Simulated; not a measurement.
Ionisation ladder of tungsten, from W to W21+. Each ion is in the ground configuration listed by NIST, and IE = E(next ion) - E(this ion). All-electron calculation, Dirac Kohn-Sham, BLYP, spin-unpolarised, spherical densities, finite nucleus; open shells fill j = l - 1/2 first; Fermi nuclear charge, rms radius 5.3658 fm. Program: a radial shooting solver on a logarithmic mesh with Libxc functionals.

species           configuration  IE, Delta-SCF (eV)  <r> HOMO (bohr)  IE, NIST (eV)       kind  error (eV)
W             [Xe] 4f14 5d4 6s2               8.699             2.05          7.864       exp.      +0.835
W+            [Xe] 4f14 5d4 6s1              15.614             1.95           16.4  semi-emp.      -0.756
W2+               [Xe] 4f14 5d4              25.604             1.87           26.0  semi-emp.      -0.396
W3+               [Xe] 4f14 5d3              37.563             1.75           38.2  semi-emp.      -0.637
W4+               [Xe] 4f14 5d2              50.595             1.65           51.6  semi-emp.      -1.005
W5+               [Xe] 4f14 5d1              64.534             1.58          64.77  semi-emp.      -0.236
W6+                   [Xe] 4f14              121.69            0.604          122.0  semi-emp.        -0.3
W7+                   [Xe] 4f13              139.98             1.18            141  semi-emp.        -1.2
W8+      [Kr] 4d10 4f14 5s2 5p4              158.68            0.595            160  semi-emp.        -1.5
W9+      [Kr] 4d10 4f14 5s2 5p3              177.82             1.16            179  semi-emp.        -1.2
W10+     [Kr] 4d10 4f14 5s2 5p2              208.67            0.585            209  semi-emp.        -0.2
W11+     [Kr] 4d10 4f13 5s2 5p2              233.90             1.04            232  semi-emp.        +2.3
W12+         [Kr] 4d10 4f14 5s2              257.59            0.574            258  semi-emp.        -0.7
W13+         [Kr] 4d10 4f13 5s2              291.86            0.560            291  semi-emp.        +1.2
W14+         [Kr] 4d10 4f12 5s2              327.61            0.546            325  semi-emp.        +2.3
W15+         [Kr] 4d10 4f11 5s2              367.13            0.534            362  semi-emp.        +5.2
W16+         [Kr] 4d10 4f11 5s1              391.44            0.529            388  semi-emp.        +3.5
W17+             [Kr] 4d10 4f11              422.08            0.525            421  semi-emp.        +1.4
W18+             [Kr] 4d10 4f10              462.04            0.515            462  semi-emp.        -0.1
W19+              [Kr] 4d10 4f9              503.29            0.504            503  semi-emp.        +0.7
W20+              [Kr] 4d10 4f8              545.80            0.495            543  semi-emp.        +2.4
W21+              [Kr] 4d10 4f7              589.54            0.486            595  semi-emp.        -5.0

Reference values: NIST Atomic Spectra Database (exp. = measured, semi-emp. = semi-empirical, theory = theoretical value adopted there). Errors are taken from the NIST values before rounding. The ionisation energy per charge of the ion left behind rises most, in proportion, at W6+ ([Xe] 4f14), from 10.756 to 17.384 eV. Against the entries that are not theoretical the mean signed error is +0.1 % and the largest +10.6 %. Spin polarisation and multiplet splitting are left out, so open shells lie too high by an amount that depends on their filling.

Beside tabulated values, note that spin-unpolarised runs miss the spin-polarisation part of the exchange energy of open shells.

Run times: 23 timed runs behind this took 0.13 to 0.24 s of wall time each (median 0.19 s), on one thread (processor not recorded).
